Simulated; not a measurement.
Program: an electronic-structure code. Geometries: PBE0-D4/def2-TZVP. ΔE: electronic, gas phase. CCSD(T)/CBS is the MP2 limit (def2-TZVPP, def2-QZVPP) plus CCSD(T) − MP2 in def2-TZVPP, frozen cores. This one scheme is used for every species. Functionals use def2-TZVPP. B3LYP here is the variant with VWN-RPA as its local correlation; programs differ in this. One conformer a species, not always the lowest. Close contacts that the SMILES don't draw, and that count in the energies: F···Al 2.07 Å in `C[CH]([AlH2])[SiH2]F`.

Consider the ligand exchange at the Al–C bond: `C[CH]([AlH2])[SiH2]F` + `OC[SiH](F)F` → `F[SiH](F)C[O][AlH2]` + `CC[SiH2]F`.

```csv
level,ΔE (kcal/mol),difference from CCSD(T)/CBS
PBE-D4,-26.8,2.9
r2SCAN-D4,-28.9,0.8
PBE0-D4,-27.6,2.1
B3LYP-D4,-31.7,-2.0
ωB97X-V,-29.7,0.0
ωB97M-V,-28.8,0.9
B2PLYP,-32.4,-2.7
PBE,-27.6,2.1
r2SCAN,-29.1,0.6
PBE0,-28.2,1.5
B3LYP,-33.0,-3.3
HF/def2-TZVPP,-37.5,-7.8
MP2/def2-TZVPP,-30.6,-0.9
SCS-MP2/def2-TZVPP,-31.9,-2.2
CCSD/def2-TZVPP,-31.4,-1.7
CCSD(T)/def2-TZVPP,-30.2,-0.5
HF/def2-QZVPP,-37.6,-7.9
MP2/def2-QZVPP,-30.3,-0.6
SCS-MP2/def2-QZVPP,-31.7,-2.0
HF/CBS(def2),-37.6,-7.9
MP2/CBS(def2),-30.0,-0.3
CCSD/CBS(def2),-30.8,-1.1
CCSD(T)/CBS,-29.7,0
```

Largest T1 diagnostic among the species: 0.013.

In def2-TZVPP, CCSD(T) changes the Hartree–Fock value by +7.2 kcal/mol (the triples alone add +1.2 kcal/mol) and MP2 changes it by +6.9 kcal/mol. The D4 term adds +1.2 kcal/mol with B3LYP and +0.6 kcal/mol with PBE0; it sums over pairs of atoms, weighted by their polarisabilities, and B3LYP, whose exchange is more repulsive, gets the larger term.

CCSD(T)/CBS has its own doubt, a few kJ/mol and more with outer-core shells, so smaller differences from it don't rank the levels.

Wall times of runs on species here (9 to 13 atoms): PBE-D4/def2-TZVPP single point (4 runs), 1.5 to 3 s each on 2 to 4 threads; PBE0-D4/def2-TZVP vibrational analysis (2 runs), 1.7 to 2.7 min each on 2 to 4 threads, plus one NVIDIA H100 GPU for one of the runs. They ran on AMD EPYC 7R13 or Arm Neoverse V2 (where recorded). Some hosts and some GPUs were shared, so the times are rough. The program was a development build.
